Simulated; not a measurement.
Rn76+, 10 electrons, occupied as [Ne].

Calculated with a radial shooting solver on a logarithmic mesh with Libxc functionals: non-relativistic Kohn-Sham, PBE, spin-polarised, spherical densities, point nucleus; relativity is left out, which matters for an element this heavy.

Energy parts (hartree):
total: -14052.1514
kinetic: 14051.7053
electron-nucleus: -28827.9900
Hartree: 868.1646
exchange-correlation: -144.0313

Orbitals (lengths in bohr, moments of r in powers of bohr; <r^-3> diverges for s and p1/2; r(max) is where P^2 peaks; r(90%) holds 90 % of the orbital's charge):
[
 {"orbital": "1s", "occ.": "2", "eigenvalue (hartree)": "-3472.919", "r(90%)": "0.0312", "<r^-3>": "-", "r(max)": "0.01168"},
 {"orbital": "2s", "occ.": "2", "eigenvalue (hartree)": "-796.5155", "r(90%)": "0.111", "<r^-3>": "-", "r(max)": "0.06277"},
 {"orbital": "2p", "occ.": "6", "eigenvalue (hartree)": "-781.2540", "r(90%)": "0.0983", "<r^-3>": "23510", "r(max)": "0.04856"},
 {"orbital": "3s", "occ.": "0", "eigenvalue (hartree)": "-341.5696", "r(90%)": "0.242", "<r^-3>": "-", "r(max)": "0.1612"},
 {"orbital": "3p", "occ.": "0", "eigenvalue (hartree)": "-336.2544", "r(90%)": "0.232", "<r^-3>": "6527", "r(max)": "0.1500"}
]

The highest occupied level is 2p at -21259 eV. For comparison, the ionisation energy in NIST's Atomic Spectra Database is 21770 eV (theoretical). In exact Kohn-Sham theory the highest level is minus the ionisation energy, but local and semilocal functionals leave it too shallow, through self-interaction and a potential that decays too fast; potentials with the right tail come closer.

The calculation behind this took 0.08 s of wall time on one thread (processor not recorded).
